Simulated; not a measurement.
Species: Sg. Configuration: [Rn] 5f14 6d4 7s2. All-electron calculation, scalar-relativistic Kohn-Sham, PBE, spin-polarised, spherical densities, point nucleus; open shells are filled with parallel spins first (spin-orbit coupling, left out, can overturn this in heavy ions); hard spherical wall at 8 bohr. Program: a radial shooting solver on a logarithmic mesh with Libxc functionals.

Normalised radial functions P(r) = r R(r), r in bohr:

```
   r/bohr * 6p down (the largest magnitude, 0.971, reaches the edge; | marks zero)
0.0004729                             *
0.0006461                             *
0.0008756                             *
 0.001196                             *
 0.001634                             *
 0.002215                             *
 0.003026                             |*
 0.004101                             |*
 0.005602                             | *
 0.007654                             | *
  0.01037                             |  *
  0.01417                             |   *
  0.01936                             |    *
  0.02624                             |     *
  0.03584                             |   *
  0.04897                             *
  0.06637                        *    |
  0.09067                     *       |
   0.1229                         *   |
   0.1679                             |     *
   0.2293                             |         *
   0.3108                             *
   0.4246               *             |
   0.5801                   *         |
   0.7862                             |          *
    1.074                             |                          *
    1.467                             |                         *
    1.989                             |             *
    2.717                             |    *
    3.682                             |*
     5.03                             *
    6.872                             *
```

6p down: eigenvalue -38.921 eV, 4 radial nodes at r = 0.0490, 0.139, 0.313, 0.682 bohr, <r> = 1.37 bohr, 90 % of the charge inside 1.97 bohr.

Timing: the calculation behind this took 0.68 s (wall time) on one thread (processor not recorded).
